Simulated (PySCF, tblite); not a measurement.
Isomers of C5H9NO2S, one GFN2-xTB conformer each. Single-point energies are computed at PBE0/pcSseg-1 (PySCF, gas phase, no added dispersion term), electronic only.

Question: Rank them by PBE0/pcSseg-1 energy, lowest first (kJ/mol).
A. `[CH2:1]=[N:2][C@@H:3]1[CH2:4][CH2:5][S:6](=[O:7])(=[O:8])[CH2:9]1` with C1–N2–C3–C4 -124°, N2–C3–C4–C5 -171°, C3–C4–C5–S6 35°, C4–C5–S6–O7 -123°, C5–S6–C9–C3 -19°
B. `[CH3:1]/[N:2]=[CH:3]\[C@@H:4]1[CH2:5][CH2:6][S:7]1(=[O:8])=[O:9]` with N2–C3–C4–C5 159°, C3–C4–C5–C6 -135°, C4–C5–C6–S7 16°, C5–C6–S7–O8 98°, C3–C4–S7–C6 133°

Answer: A (0.0), B (56.6).

As drawn, the higher has a four-membered ring, which the lower lacks. GFN2-xTB itself gives, in the same order: 0.0, 26.1. Both levels put the same isomer lowest.

Q: Which frontier levels, dipoles and rotational constants go with these structures?

A: 
```json
{"SMILES": "C=N[C@@H]1CCS(=O)(=O)C1", "HOMO (eV, PBE0/pcSseg-1)": "-7.95", "LUMO (eV)": "-0.85", "dipole (D)": "5.45", "A, B, C (MHz)": "3194, 894.9, 841.9"}
{"SMILES": "C/N=C\\[C@@H]1CCS1(=O)=O", "HOMO (eV, PBE0/pcSseg-1)": "-7.27", "LUMO (eV)": "-0.74", "dipole (D)": "4.59", "A, B, C (MHz)": "2198, 1316, 1017"}
```

Q: What happens when harmonic zero-point energies from GFN2-xTB frequencies are added?

A: 
| SMILES | ZPE (kJ/mol) | electronic (kJ/mol) | with ZPE (kJ/mol) |
| --- | --- | --- | --- |
| C=N[C@@H]1CCS(=O)(=O)C1 | 364.9 | 0.0 | 0.0 |
| C/N=C\[C@@H]1CCS1(=O)=O | 363.1 | 56.6 | 54.7 |

The zero-point energies span 1.8 kJ/mol. The order is unchanged.

Wall times with 18 atoms in the input, where recorded: PBE0/pcSseg-1 NMR shielding in PySCF (2 runs), 25 to 39 s each. They ran on one thread of Intel Xeon Platinum 8375C (where recorded). Some hosts were shared, so the times are rough.
